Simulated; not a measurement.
Species: Lr9+. Configuration: [Rn] 5f8.

All-electron calculation, Dirac Kohn-Sham, BLYP, spin-unpolarised, spherical densities, point nucleus; open shells fill j = l - 1/2 first. Program: a radial shooting solver on a logarithmic mesh with Libxc functionals.

Energy parts (eV):
| part | energy |
|---|---|
| total | -1027638.74 |
| kinetic | 1367190.61 |
| electron-nucleus | -2739914.36 |
| Hartree | 361152.47 |
| exchange-correlation | -16067.46 |

Orbitals (lengths in bohr, moments of r in powers of bohr; <r^-3> diverges for s and p1/2; r(max) is where P^2 peaks; r(90%) holds 90 % of the orbital's charge):
orbital	occ.	eigenvalue (eV)	<r^2>	r(max)	<r^-3>	r(90%)
1s1/2	2	-154017.2	0.0001856	0.006450	-	0.0214
2s1/2	2	-30215.53	0.002683	0.04032	-	0.0750
2p1/2	2	-29216.69	0.001798	0.02769	-	0.0643
2p3/2	4	-22369.57	0.002953	0.03820	53700	0.0801
3s1/2	2	-8008.420	0.01752	0.1149	-	0.183
3p1/2	2	-7559.902	0.01556	0.1056	-	0.175
3p3/2	4	-5935.788	0.02157	0.1262	14010	0.204
3d3/2	4	-5269.276	0.01595	0.09608	2522	0.181
3d5/2	6	-4965.873	0.01750	0.1013	1800	0.189
4s1/2	2	-2285.218	0.07949	0.2545	-	0.380
4p1/2	2	-2077.827	0.07826	0.2497	-	0.380
4p3/2	4	-1630.648	0.1035	0.2882	3938	0.435
4d3/2	4	-1315.295	0.09994	0.2745	681.9	0.435
4d5/2	6	-1237.612	0.1074	0.2849	471.3	0.451
4f5/2	6	-822.3889	0.09549	0.2362	124.1	0.439
4f7/2	8	-800.4039	0.09888	0.2407	114.2	0.447
5s1/2	2	-655.3482	0.3177	0.5139	-	0.750
5p1/2	2	-568.3272	0.3361	0.5231	-	0.776
5p3/2	4	-447.6349	0.4407	0.5976	1061	0.888
5d3/2	4	-322.3015	0.5136	0.6264	162.3	0.971
5d5/2	6	-304.1656	0.5520	0.6486	110.5	1.01
6s1/2	2	-208.3852	1.306	1.030	-	1.52
6p1/2	2	-178.1224	1.494	1.090	-	1.63
5f5/2	6	-160.0525	0.8215	0.7261	20.17	1.27
5f7/2	2	-156.5951	0.8519	0.7388	18.34	1.29
6p3/2	4	-151.0092	1.954	1.251	237.2	1.86

The highest occupied level is 6p3/2 at -151.01 eV. Summed over all electrons, <r^2> = 31.97 bohr^2, which gives a Langevin (diamagnetic) susceptibility term of -25.3 x 10^-6 cm^3/mol.

Run time: the calculation behind this took 0.26 s (wall time) on one thread (processor not recorded).
